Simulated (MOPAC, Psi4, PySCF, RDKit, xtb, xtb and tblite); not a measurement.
Two geometries of C₅H₁₄O₂Si₂, SMILES O=C([SiH2][SiH2]C(C)(C)C)O, relaxed at GFN2-xTB with one dihedral held; other torsions can differ between them too.

Structure A

```
23

C      2.2613     1.3623     0.0822
C      1.1713     0.2928     0.1447
C      1.6284    -0.8271     1.0796
C      0.9627    -0.2861    -1.2547
Si    -0.4742     1.0609     0.7925
Si    -2.1658    -0.5180     0.8725
C     -2.6724    -0.9578    -0.9242
O     -3.1045    -2.0072    -1.3267
O     -2.5327     0.1062    -1.7337
H      2.4393     1.7898     1.0666
H      1.9764     2.1675    -0.5914
H      3.1978     0.9351    -0.2769
H      0.8857    -1.6219     1.1303
H      2.5631    -1.2621     0.7251
H      1.7936    -0.4482     2.0863
H      0.6148     0.4806    -1.9445
H      0.2286    -1.0912    -1.2395
H      1.8965    -0.6925    -1.6441
H     -0.7853     2.2193    -0.0592
H     -0.2021     1.6030     2.1351
H     -3.4120    -0.0018     1.4540
H     -1.9148    -1.8080     1.5236
H     -2.8270    -0.0992    -2.6383
```

Structure B

```
23

C      2.2662     1.3380     0.1389
C      1.1505     0.2926     0.1320
C      1.5713    -0.8886     1.0065
C      0.9417    -0.2015    -1.3000
Si    -0.4807     1.0649     0.8087
Si    -2.1992    -0.4896     0.9069
C     -2.6641    -0.9835    -0.8816
O     -2.3937    -2.0119    -1.4499
O     -3.3262     0.0105    -1.4942
H      2.4511     1.6998     1.1481
H      2.0040     2.1900    -0.4848
H      3.1929     0.9104    -0.2438
H      0.8173    -1.6737     0.9897
H      2.5077    -1.3142     0.6457
H      1.7192    -0.5752     2.0384
H      0.6362     0.6149    -1.9527
H      0.1806    -0.9789    -1.3424
H      1.8670    -0.6196    -1.6969
H     -0.8007     2.2252    -0.0404
H     -0.1947     1.6067     2.1478
H     -3.4449     0.0461     1.4639
H     -1.9175    -1.7561     1.5907
H     -3.5506    -0.2297    -2.4103
```

Problem. Which is lower in energy at the level Psi4 with B3LYP-D3(BJ)/def2-SVP // GFN2-xTB, and by how much?

Solution. B is lower, by 2.12 kJ/mol (dihedral Si5–Si6–C7–O8: 150° in A, 105° in B).

E(B) − E(A) in kJ/mol at the other levels, on the same two geometries: GFN2-xTB (xtb and tblite) -2.51; MMFF94 // GFN2-xTB (RDKit) -6.44; B3LYP/def2-SVP // GFN2-xTB (Psi4) -2.99; PBE/def2-SVP // GFN2-xTB (Psi4) -2.36; PBE-D3(BJ)/def2-SVP // GFN2-xTB (Psi4) -1.88; UFF // GFN2-xTB (RDKit) -2.46; PM6, restricted, heats of formation // GFN2-xTB (MOPAC) -2.27; PM3, restricted, heats of formation // GFN2-xTB (MOPAC) -4.74; GFN1-xTB // GFN2-xTB (xtb) -0.85; restricted B3LYP/6-31G*, spherical d, density fitting // GFN2-xTB (PySCF) -3.60.
